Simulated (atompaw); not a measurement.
## thulium (Tm): PAW (atompaw) pseudisation with LDA (PW92), scalar-relativistic reference atom.

atompaw 4.2.0.5 input, output lines left out:

```
Tm 69
LDA-PW scalarrelativistic loggrid 2001 logderivrange -6 5 276
6 6 5 4 0 0
6 1 0
5 2 0
4 3 13
0 0 0
c
c
c
c
v
v
c
c
c
v
v
c
c
v
v
3
3.00 2.25 3.00 1.50
n
n
y
3.75
n
y
0.3
n
custom rrkj gramschmidtortho besselshape
4 0 troulliermartins
1.50
3.00
2.20
3.00
3.00
3.00
1.00
1.00
```

All-electron outer shells of the reference configuration (LDA (PW92), scalar-relativistic, ld1.x):

| shell | level (eV) | outermost node (bohr) | outermost maximum (bohr) |
| --- | --- | --- | --- |
| 4p | -325.67 | 0.26 | 0.49 |
| 4d | -171.46 | 0.24 | 0.50 |
| 5s | -53.55 | 0.59 | 1.10 |
| 5p | -27.06 | 0.64 | 1.26 |
| 6s | -4.03 | 1.49 | 3.25 |
| 4f | -3.32 | – | 0.49 |
| 6p | -1.17 | 1.84 | 4.67 |
| 5d | -0.95 | 0.72 | 2.12 |

Calculated quality:

| Quantity | Value |
| --- | --- |
| Cutoffs needed | 230 Ry and over 300 Ry (the cutoffs (Ry, on a coarse ladder) from which the occupation-weighted sum of valence levels, in a spherical-Bessel basis at the reference potential, stays within 10 and 1 mRy of its value at 400 Ry) |
| Ghost test | no extra level below or beside the all-electron valence levels (s, p, d, f tested) (spherical-Bessel basis up to 400 Ry, 20 bohr box) |
| Lowest eigenvalue of the overlap operator | 0.37 (s channel) |
| Overlap eigenvalues printed by atompaw (projector basis) | 0.234, 0.618, 1.67, 1.95, 28.7, 29.3, 60.3, 427 |
| Share of each valence orbital outside the PAW sphere | 5s 0 %, 6s 72 %, 5p 1 %, 6p 93 %, 5d 53 %, 4f 1 % |

Generation and tests took about 30 s on one core of a shared server CPU.
